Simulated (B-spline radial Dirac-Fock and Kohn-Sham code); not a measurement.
## Scattering functions of Es⁵⁴⁺

System: einsteinium as Es⁵⁴⁺ in the configuration [Kr] 4d9.

The computed values come from a radial finite-basis atomic code: relativistic Hartree-Fock (Dirac-Fock) wave functions, averaged over the configuration. f₀ is the Fourier transform of the spherical electron density, S the Waller-Hartree incoherent function, and s = sin θ/λ.

```
s (Å⁻¹)      f₀       S
      0  45.000   0.000
   0.05  44.965   0.029
    0.1  44.859   0.116
   0.15  44.685   0.261
    0.2  44.442   0.460
   0.25  44.133   0.713
    0.3  43.759   1.015
   0.35  43.325   1.364
    0.4  42.832   1.756
   0.45  42.284   2.186
    0.5  41.685   2.651
    0.6  40.350   3.665
    0.7  38.863   4.764
    0.8  37.259   5.915
    0.9  35.578   7.089
      1  33.854   8.265
    1.1  32.122   9.425
    1.2  30.414  10.559
    1.4  27.167  12.728
    1.6  24.266  14.763
    1.8  21.788  16.676
      2  19.739  18.476
    2.5  16.159  22.460
      3  13.864  25.634
    3.5  12.001  28.094
      4  10.277  30.064
      5   7.452  33.148
      6   5.775  35.500
```

f₀ starts at the number of electrons, 45, and has fallen to half at s ≈ 1.74 Å⁻¹. The sum of ⟨r²⟩ over the electrons is 1.912 bohr².
